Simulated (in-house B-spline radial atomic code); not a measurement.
Ionisation energies with and without relativity, with size and susceptibility from the Dirac run. Dirac energy differences include first-order Breit, QED and recoil terms. NIST's values go from ground level to ground level; the uncertainty of those that are theory runs from under 0.1 % in few-electron ions to several per cent in heavy many-electron ones. Computed with a radial B-spline atomic code at the basis-set limit: non-relativistic Hartree-Fock and Dirac-Hartree-Fock, averages of the configuration (point nuclei without relativity, finite nuclei with it).

| ion | configuration | configuration after | ionisation non-relativistic (eV) | ionisation Dirac Breit and QED (eV) | tabulated value (eV) | radius at density 0.001 (bohr) | diamagnetic susceptibility (10⁻⁶ cm³/mol) |
| --- | --- | --- | --- | --- | --- | --- | --- |
| Au3+ | [Xe] 4f14 5d8 | [Xe] 4f14 5d7 | 47.55 | 46.11 | 45 | 3.26 | -29.548 |
| Hg3+ | [Xe] 4f14 5d9 | [Xe] 4f14 5d8 | 49.65 | 48.15 | 48.55 | 3.215 | -29.517 |
| Tl3+ | [Xe] 4f14 5d10 | [Xe] 4f14 5d9 | 51.77 | 50.20 | 51.14 | 3.17 | -29.436 |
| Pb3+ | [Xe] 4f14 5d10 6s1 | [Xe] 4f14 5d10 | 35.88 | 40.51 | 42.33256 | 3.402 | -31.236 |
| Bi3+ | [Xe] 4f14 5d10 6s2 | [Xe] 4f14 5d10 6s1 | 37.78 | 42.56 | 45.37 | 3.501 | -32.711 |
| Po3+ | [Xe] 4f14 5d10 6s2 6p1 | [Xe] 4f14 5d10 6s2 | 33.46 | 34.32 | 36 | 3.715 | -35.267 |
| At3+ | [Xe] 4f14 5d10 6s2 6p2 | [Xe] 4f14 5d10 6s2 6p1 | 35.74 | 36.67 | 39.65 | 3.791 | -37.221 |
| Rn3+ | [Xe] 4f14 5d10 6s2 6p3 | [Xe] 4f14 5d10 6s2 6p2 | 38.03 | 39.04 | 36.9 | 3.802 | -38.722 |
| Fr3+ | [Xe] 4f14 5d10 6s2 6p4 | [Xe] 4f14 5d10 6s2 6p3 | 40.35 | 41.45 | 39.1 | 3.783 | -39.873 |
| Ra3+ | [Xe] 4f14 5d10 6s2 6p5 | [Xe] 4f14 5d10 6s2 6p4 | 42.68 | 43.88 | 41 | 3.748 | -40.75 |
| Ac3+ | [Xe] 4f14 5d10 6s2 6p6 | [Xe] 4f14 5d10 6s2 6p5 | 45.05 | 46.35 | 44.8 | 3.705 | -41.409 |
| Th3+ | [Rn] 5f1 | [Xe] 4f14 5d10 6s2 6p6 | 32.96 | 26.56 | 28.648 | 3.681 | -41.582 |
| Pa3+ | [Rn] 5f2 | [Rn] 5f1 | 34.83 | 28.19 | 30.9 | 3.645 | -41.486 |
| U3+ | [Rn] 5f3 | [Rn] 5f2 | 36.63 | 29.71 | 36.7 | 3.604 | -41.245 |
| Np3+ | [Rn] 5f4 | [Rn] 5f3 | 38.38 | 31.13 | 33.8 | 3.561 | -40.918 |

Cost: 60 timed runs behind this needed 0.08 to 2.8 s of wall time each (median 0.74 s), on one thread (processor not recorded).
